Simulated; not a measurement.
The numbers below are computed, except where a source is named.
Charge is removed step by step from the 2s1/2 level of the mendelevium ion Md98+, starting from [He] 2s1. Level of theory: Dirac Kohn-Sham, PBE, spin-unpolarised, spherical densities, finite nucleus; Fermi nuclear charge, rms radius 5.89 fm (estimated from 0.836 A^(1/3) + 0.57 fm) (a radial shooting solver on a logarithmic mesh with Libxc functionals).

removed (e)  E - E(0) (eV)  eigenvalue (eV)  E minus straight line (eV)
0                    0.000           -41416                       0.000
0.25               10368.8           -41534                     -43.380
0.5                  20767           -41650                     -57.552
0.75                 31194           -41766                     -42.685
1                    41649           -41850                       0.000

Removing the whole electron costs 41649 eV by Delta-SCF, against 41416 eV from minus the eigenvalue at the starting occupation. Slater's transition state (half an electron removed) gives 41650 eV. Integrating minus the eigenvalue over the occupation (Janak's theorem) gives 41647 eV. The mean slope of the eigenvalue, de/dn, is 433 eV per electron. Ionisation energy of Md98+ in the NIST Atomic Spectra Database: 41548 eV (theoretical).

Beside tabulated values, note that spin-unpolarised runs miss the spin-polarisation part of the exchange energy of open shells.

Timing: 5 timed runs behind this took 0.01 to 0.02 s of wall time each (median 0.01 s), on one thread (processor not recorded).
